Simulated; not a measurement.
An input meant for Ga5N4H16⁻, a cluster cut from zinc blende GaN (hydrogen-capped) (charge -1, singlet; with a point charge).

```yaml
crystal:
  periodic: [false, false, false]
  atoms:
    - {symbol: N, position_ang: [-1.100715, -1.010462, 0.770579]}
    - {symbol: N, position_ang: [1.395108, -1.288897, -1.187362]}
    - {symbol: N, position_ang: [-1.397329, 1.320539, -1.250948]}
    - {symbol: N, position_ang: [1.017737, 1.100746, 0.823358]}
    - {symbol: Ga, position_ang: [-2.360395, 0.075326, -0.218787]}
    - {symbol: Ga, position_ang: [-0.022333, -2.391954, -0.298437]}
    - {symbol: Ga, position_ang: [-0.078519, -0.194682, 2.105559]}
    - {symbol: Ga, position_ang: [2.736294, -0.121068, -0.178731]}
    - {symbol: Ga, position_ang: [0.144639, 2.371403, -0.018997]}
    - {symbol: H, position_ang: [-1.667676, -1.844383, 1.571854]}
    - {symbol: H, position_ang: [0.969574, -0.910570, -1.979772]}
    - {symbol: H, position_ang: [2.135378, -1.836332, -1.502673]}
    - {symbol: H, position_ang: [-1.912055, 1.968510, -1.546355]}
    - {symbol: H, position_ang: [-0.826378, 0.814420, -2.200205]}
    - {symbol: H, position_ang: [1.785318, 1.680670, 1.428596]}
    - {symbol: H, position_ang: [-3.145434, -0.973062, -1.406026]}
    - {symbol: H, position_ang: [-3.256607, 0.795272, 0.837172]}
    - {symbol: H, position_ang: [-0.756403, -3.181121, -1.283522]}
    - {symbol: H, position_ang: [0.914866, -3.306329, 0.729032]}
    - {symbol: H, position_ang: [1.000601, -0.897155, 2.897178]}
    - {symbol: H, position_ang: [-0.905095, 0.886711, 2.862871]}
    - {symbol: H, position_ang: [3.418060, -0.636243, 0.677862]}
    - {symbol: H, position_ang: [2.974613, 1.047544, -0.965204]}
    - {symbol: H, position_ang: [-0.684132, 3.275538, 0.798104]}
    - {symbol: H, position_ang: [1.057082, 3.059250, -1.339962]}
basis:
  gaussian: {orbitals: def2-SVP, point_charges: [{charge: -1.00, position_ang: [8.142, 0.018, -0.540]}]}
total_charge: -1
hamiltonian: {xc: {name: r2SCAN0}}
scf: {omitted_lower_state_checks: [starts]}
relax: {f_tol: 0.0001, max_steps: 2}
output: {forces: true}
```

```sh
$ dft run in.yaml --threads 2 --pin off --events-out ev --progress --plain --max-ram 22528MiB --backend cuda --devices 0, --max-vram 18GiB
```

Shortened log:

```
Functional definition: r2SCAN0
3200 factors; integrals over basis functions are off by at most 3.1e-4 eV
mean field evaluation 1: about -268052.2240 eV, gradient 8.0e1 eV
mean field evaluation 2: about -268035.2248 eV, gradient 1.2e2 eV
mean field evaluation 4: about -268063.5549 eV, gradient 6.5e0 eV
mean field evaluation 8: about -268063.6568 eV, gradient 1.2e-1 eV
mean field evaluation 16: about -268063.6568 eV, gradient 8.4e-5 eV
mean field -268063.65681591 eV, -9851.1576879121 hartree, gradient 8.4e-5 eV, S^2 0.000000; 0 other end points of the search recorded, 0 dependent functions left out
reference -268063.65683252 eV, -9851.1576885227 hartree; 100, 100 occupied and 196, 196 virtual orbitals, 3200 factors
relax step   1: F+E_penalty+E_count = -268063.65681591 eV  Δ(F+E_penalty+E_count) = +0.000e0 eV  max|allowed force component| = 9.453e0 eV/Å  Δτ_max = 0.0000 Å  (27 SCF iters, accepted)
3200 factors; integrals over basis functions are off by at most 4.2e-4 eV
mean field -268069.22258573 eV, -9851.3622261805 hartree, gradient 6.5e-6 eV, S^2 0.000000; 0 other end points of the search recorded, 0 dependent functions left out
reference -268069.22260225 eV, -9851.3622267873 hartree; 100, 100 occupied and 196, 196 virtual orbitals, 3200 factors
relax step   2: F+E_penalty+E_count = -268069.22258573 eV  Δ(F+E_penalty+E_count) = -5.566e0 eV  max|allowed force component| = 3.486e0 eV/Å  Δτ_max = 0.1949 Å  (35 SCF iters, accepted)
Error: geometry relaxation did not converge after 2 steps: max|allowed force component| = 3.49e0 eV/Å (threshold 1.0e-4). Raise `relax.max_steps` over both its present limit and 2, loosen `relax.f_tol`, or start from a geometry closer to equilibrium. Where this run's directory can be resumed (`checkpoint.write`), a resume goes on for up to `relax.max_steps` more
```

(1) Something in this input is off. What?

## Answers

(1) The relaxation is allowed too few steps for its threshold. The SCF steps converged, but the relaxation ran out of steps.

Run time: the calculation behind this (25 atoms in its input) lasted 17 s of wall time on one NVIDIA H100 GPU, with 2 threads of AMD EPYC 7R13. The host and GPU were shared with other jobs. The program was a development build.
